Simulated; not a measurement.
The aim was a calculation of H4Al2F2O4, singlet, at a GFN2-xTB geometry (such geometries of metal compounds can be far from the true shape) with WB97X/STO-3G.

Input for the program:
Input:
```yaml
crystal:
  periodic: [true, true, true]
  atoms:
    - {symbol: Al, position_ang: [1.35802016, 0.01634405, -0.02034823]}
    - {symbol: Al, position_ang: [-1.35802016, -0.01634405, 0.02034823]}
    - {symbol: F, position_ang: [-0.01434739, 1.19837546, 0.00502590]}
    - {symbol: O, position_ang: [2.07830970, 0.01884421, 1.43971609]}
    - {symbol: H, position_ang: [2.36678436, 0.01854016, 2.33571943]}
    - {symbol: O, position_ang: [2.09992097, 0.03132440, -1.47436273]}
    - {symbol: H, position_ang: [2.17978210, 0.03621964, -2.41360397]}
    - {symbol: F, position_ang: [0.01434739, -1.19837546, -0.00502590]}
    - {symbol: O, position_ang: [-2.09992097, -0.03132440, 1.47436273]}
    - {symbol: H, position_ang: [-2.17978210, -0.03621964, 2.41360397]}
    - {symbol: O, position_ang: [-2.07830970, -0.01884421, -1.43971609]}
    - {symbol: H, position_ang: [-2.36678436, -0.01854016, -2.33571943]}
basis:
  gaussian:
    orbitals: STO-3G
hamiltonian:
  xc: {name: wB97X}
```

Output, abridged:

```
Error: YAML parse error: error: line 2 column 3: crystal: missing field `lattice` (a structure is typed as `lattice` and `atoms`, a molecule's as `atoms` in Å alone, or read from a run's directory, `checkpoint`)
 --> <input>:2:3
  |
1 | crystal:
2 |   periodic: [true, true, true]
  |   ^ crystal: missing field `lattice` (a structure is typed as `lattice` and `atoms`, a molecule's as `atoms` in Å alone, or read from a run's directory, `checkpoint`)
3 |   atoms:
4 |     - {symbol: Al, position_ang: [1.35802016, 0.01634405, -0.020348…
  |
```

Task: Why isn't this the intended calculation, and what should change?

Result: periodic was left true beside a Gaussian basis. The program stops before any SCF cycle: `Error: YAML parse error: error: line 2 column 3: crystal: missing field 'lattice' (a structure is typed as 'lattice' and 'atoms', a molecule's as 'atoms' in Å alone, or read from a run's directory, 'checkpoint')`. Mend: periodic: [false, false, false].
```diff
 crystal:
-  periodic: [true, true, true]
+  periodic: [false, false, false]
   atoms:
```
The mended run converges to -975.02490 Eh.
